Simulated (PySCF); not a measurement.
Highest occupied level (eV) of eight compounds of closed-shell metals: PBE beside HF, computed with PySCF for isolated molecules in the bases named; differences from unrounded values. The eight are the first of their class met in an unordered collection, after screening for sound electronic states; none was chosen by its value. Each molecule has one DFT geometry for both levels.

```tsv
molecule	basis	HF	PBE	difference
BeH2, SMILES [BeH2]	def2-TZVPD	-12.18	-7.48	4.70
Al(Me)(OH)2 (CH₅AlO₂), SMILES [CH3][Al]([OH])[OH]	def2-TZVP	-11.77	-7.09	4.69
Li(OH) (HLiO), SMILES [OH][Li]	def2-TZVPD	-10.28	-4.77	5.51
C3H8AlCl, SMILES [AlH]([Cl])[CH](C)C	def2-TZVP	-10.41	-6.25	4.16
Ga(H)2(OEt) (C2H7GaO), SMILES CC[O][GaH2]	def2-TZVP	-11.32	-6.33	4.99
Al(Me)(OH)2(OH2) (CH₇AlO₃), SMILES O.[Al]([CH3])([OH])[OH] (of its parts, which are bonded in the computed structure), neutral, multiplicity 1	def2-TZVP	-11.00	-6.21	4.79
AlH6P3, SMILES [PH2][Al]([PH2])[PH2]	def2-TZVP	-9.38	-6.05	3.33
Ga(H)2(Me)(OH2) (CH₇GaO), SMILES O.[CH3][GaH2] (of its parts, which are bonded in the computed structure), neutral, multiplicity 1	def2-TZVPD	-10.27	-6.13	4.14
```

PBE lies below HF in 0 and above it in 8 of the eight; the mean signed difference is 4.54 and the largest 5.51 eV.
